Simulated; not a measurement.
`NC[SiH](O)O` + NH₃ → `NCN` + `O[SiH2]O`  (substitution at a C–Si bond)

Computed with an electronic-structure code on PBE0-D4/def2-TZVP structures; ΔE is electronic, products minus reactants. CCSD(T)/CBS is the MP2 limit (def2-TZVPP, def2-QZVPP) plus CCSD(T) − MP2 in def2-TZVPP, frozen cores. This one scheme is used for every species. Functionals use def2-TZVPP. Each species was taken in one conformer, which may not be the lowest.

```
          level  ΔE (eV)
        ωB97X-V     0.53
  HF/def2-TZVPP     0.36
CCSD/def2-TZVPP     0.52
  HF/def2-QZVPP     0.36
```

Question: What does CCSD(T)/CBS give? (An estimate is asked.)

Answer: the program gave: +0.57 eV. The listed levels differ from it by -0.04, -0.21, -0.05, -0.21 eV.

Largest T1 diagnostic among the species: 0.011.

The D4 term adds +0.08 eV with B3LYP and +0.04 eV with PBE0; it sums over pairs of atoms, weighted by their polarisabilities, and B3LYP, whose exchange is more repulsive, gets the larger term. In def2-TZVPP, CCSD(T) changes the Hartree–Fock value by +0.18 eV (the triples alone add +0.02 eV) and MP2 changes it by +0.21 eV.

B3LYP here is the variant with VWN-RPA as its local correlation; programs differ in this.

CCSD(T)/CBS has its own doubt, a few kJ/mol and more with outer-core shells, so smaller differences from it don't rank the levels.

Wall-clock times of runs on species here (4 to 12 atoms): PBE0-D4/def2-TZVPP single point (4 runs), 0.46 to 3 s each; PBE0-D4/def2-TZVP vibrational analysis (3 runs), 7.5 to 65 s each. They ran on 2 to 4 threads of AMD EPYC 7R13 or Arm Neoverse V1. The hosts were shared, so the times are rough. The program was a development build.
